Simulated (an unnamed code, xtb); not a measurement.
Two structures of C3H8Al

Structure I is a doublet given by its coordinates and structure II is `C[CH2][Al][CH3]`, a doublet. Both are isolated molecules in the gas phase, relaxed with r2SCAN-D4/def2-SVP; the shapes shown needn't be the lowest conformers.

I (Å):

```xyz
12

C    -0.7653   -0.5990    1.3678
C     0.0771   -1.3100    0.4513
C     2.4002    0.1124    2.6030
Al    1.0939    0.4051    1.1752
H    -0.8791   -0.9589    2.3970
H    -1.5695    0.0407    0.9871
H     0.6050   -2.2121    0.7818
H    -0.0856   -1.2125   -0.6281
H     1.0557    1.6426    0.1807
H     3.4307    0.0593    2.2102
H     2.2149   -0.8229    3.1578
H     2.3925    0.9349    3.3396
```

Close contacts (Å): C1–C2 1.43, C1–Al4 2.12, C2–Al4 2.12, C3–Al4 1.96, C1–H5 1.10, C1–H6 1.10, C2–H7 1.10, C2–H8 1.10, C3–H10 1.10, C3–H11 1.10, C3–H12 1.10, Al4–H9 1.59.

II (Å):

```xyz
12

C    -1.1108   -2.1804    0.3607
C     0.0669   -1.2254    0.1594
C     2.5968    0.6600    1.3091
Al    1.1058   -0.5690    1.7195
H    -1.8910   -1.7354    1.0001
H    -1.5934   -2.4609   -0.5917
H    -0.7967   -3.1160    0.8522
H    -0.2612   -0.3076   -0.3726
H     0.8224   -1.6747   -0.5190
H     2.2117    1.5511    0.7788
H     3.1669    1.0118    2.1828
H     3.3082    0.1688    0.6191
```

Question: Estimate which is lower in electronic energy at CCSD(T)/def2-SVP + ΔMP2/def2-TZVPP, and by roughly how much.

Answer: The CCSD(T)/def2-SVP + ΔMP2/def2-TZVPP calculation puts structure II lower, by 0.221 eV.

The same difference at several levels:

| level | geometry | E(II) − E(I) (eV) | departure from the last row (eV) | job, with rough time for the two |
| --- | --- | --- | --- | --- |
| GFN2-xTB | GFN2-xTB | +0.188 | +0.408 | optimisation |
| HF/STO-3G | GFN2-xTB | −0.373 | −0.152 | single point, 2.1 s |
| r2SCAN-D4/def2-SVP//GFN2-xTB | GFN2-xTB | −0.247 | −0.026 | single point, 15 s |
| r2SCAN-D4/def2-SVP | r2SCAN-D4/def2-SVP | −0.154 | +0.067 | optimisation, 12 min |
| HF/def2-SVP | r2SCAN-D4/def2-SVP | −0.468 | −0.247 | part of the CCSD(T) run |
| MP2/def2-SVP | r2SCAN-D4/def2-SVP | −0.358 | −0.137 | part of the CCSD(T) run |
| CCSD(T)/def2-SVP | r2SCAN-D4/def2-SVP | −0.320 | −0.100 | single point |
| CCSD(T)/def2-SVP + ΔMP2/def2-TZVPP | r2SCAN-D4/def2-SVP | −0.221 |  | single point, 2.6 min |

GFN2-xTB puts the two in the other order. The largest departure from CCSD(T)/def2-SVP + ΔMP2/def2-TZVPP is that of GFN2-xTB, 0.408 eV. The last row adds to CCSD(T) the change of the MP2 difference between the two basis sets, here +0.100 eV.

With harmonic frequencies from r2SCAN-D4/def2-SVP (ideal gas, rigid rotor, one conformer each, 298.15 K, 1 atm): on the last row, ΔE + ΔZPE = −0.092 eV. A mode under 50 cm⁻¹ makes harmonic enthalpies and free energies unreliable, so none is given.

Open shells are spin-unrestricted. The correlated steps freeze 8 core orbitals. Programs: unnamed code, xtb 6.7.1; the last row on 2 threads of AMD EPYC (Zen 3) on a shared host.
